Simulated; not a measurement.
Program: an electronic-structure code.

Input file:

```yaml
crystal:
  periodic: [false, false, false]
  atoms:
    - { symbol: B, position_ang: [-0.208236, 1.224315, -0.423325] }
    - { symbol: H, position_ang: [0.137521, 2.044386, 0.365678] }
    - { symbol: Cl, position_ang: [0.962887, 0.186586, -1.223407] }
    - { symbol: F, position_ang: [-1.468607, 1.081706, -0.715017] }
    - { symbol: Si, position_ang: [0.68886, -3.014685, 1.382375] }
    - { symbol: H, position_ang: [0.007102, -3.379918, 0.120107] }
    - { symbol: H, position_ang: [2.133249, -2.808069, 1.130969] }
    - { symbol: H, position_ang: [0.510938, -4.100903, 2.37339] }
    - { symbol: H, position_ang: [0.097788, -1.765219, 1.919029] }
basis:
  gaussian: { orbitals: def2-SVP }
hamiltonian:
  xc: hf
neb:
  order_check: false
  images: 5
  f_tol: 0.03
  max_iterations: 8
  final_atoms:
    - { symbol: B, position_ang: [-0.19828017, -0.83262279, -0.51354917] }
    - { symbol: H, position_ang: [0.89575286, 1.08820593, 2.19730691] }
    - { symbol: Cl, position_ang: [0.87942676, 0.15139565, -1.51273018] }
    - { symbol: F, position_ang: [-1.44873324, -0.45198905, -0.45735586] }
    - { symbol: Si, position_ang: [0.46519105, -2.50217345, 0.47227645] }
    - { symbol: H, position_ang: [0.4027827, -3.65428503, -0.46164509] }
    - { symbol: H, position_ang: [1.86634574, -2.31188474, 0.9124216] }
    - { symbol: H, position_ang: [-0.39415904, -2.78480792, 1.64642888] }
  initial_path: idpp
```

Command:

```bash
$ dft run input.yaml --threads 1 --pin off --max-ram 2048MiB --backend cpu --events-out ev --progress --plain --runs-dir out
```

Task: What does the program answer?

Result: The input was rejected before any iteration.

```
Error: invalid value for `neb.final_atoms`: lists 8 atoms but crystal.atoms has 9 — the final endpoint must contain the same atoms in the same order
```

Timing: the run behind this (9 atoms in its input) lasted 0.03 s of wall time on one thread of Arm Neoverse V2. The host was shared with other jobs. The program was a development build.
